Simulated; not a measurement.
The numbers below are computed, except where a source is named.
Ionisation ladder of xenon, from Xe44+ to Xe53+. Each ion is in the ground configuration listed by NIST, and IE = E(next ion) - E(this ion), with E = 0 for the bare nucleus. Code: a radial shooting solver on a logarithmic mesh with Libxc functionals. Model: scalar-relativistic Kohn-Sham, PBE, spin-polarised, spherical densities, finite nucleus; open shells are filled with parallel spins first (spin-orbit coupling, left out, can overturn this in heavy ions); Fermi nuclear charge, rms radius 4.7859 fm.

species  configuration  E (hartree)  IE, Delta-SCF (eV)  -e(HOMO) (eV)     HOMO  <r> HOMO (bohr)  IE, NIST (eV)    kind  error (eV)
Xe44+             [Ne]  -5564.41193              7773.5         7662.2       2p           0.0980           7660  theory      +113.5
Xe45+     [He] 2s2 2p5  -5278.74242              8000.3         7889.5  2p down           0.0973           7889  theory      +111.3
Xe46+     [He] 2s2 2p4  -4984.73829              8223.8         8115.1  2p down           0.0965           8144  theory       +79.8
Xe47+     [He] 2s2 2p3  -4682.51968              8528.0         8411.7    2p up           0.0955           8382  theory      +146.0
Xe48+     [He] 2s2 2p2  -4369.12018              8764.0         8648.3    2p up           0.0948           8971  theory      -207.0
Xe49+     [He] 2s2 2p1  -4047.04997              8996.3         8882.9    2p up           0.0941           9243  theory      -246.7
Xe50+         [He] 2s2  -3716.44060              9600.2         9512.8       2s            0.108           9581  theory       +19.2
Xe51+         [He] 2s1  -3363.63901              9827.7         9739.2    2s up            0.108         9810.4  theory       +17.4
Xe52+             [He]  -3002.47627               40365          40012       1s           0.0265        40271.7  theory       +93.1
Xe53+              1s1  -1519.09596               41337          40980    1s up           0.0263        41299.9  theory       +36.8

Reference values: NIST Atomic Spectra Database (exp. = measured, semi-emp. = semi-empirical, theory = theoretical value adopted there). The ionisation energy per charge of the ion left behind rises most, in proportion, at Xe52+ ([He]), from 188.99 to 761.60 eV. Open shells are spherical and high-spin; term and fine-structure splittings are not resolved. Spin-orbit splitting is averaged out at the scalar-relativistic level.

Run times: 10 timed runs behind this took 0.03 to 0.08 s of wall time each (median 0.07 s), on one thread (processor not recorded).
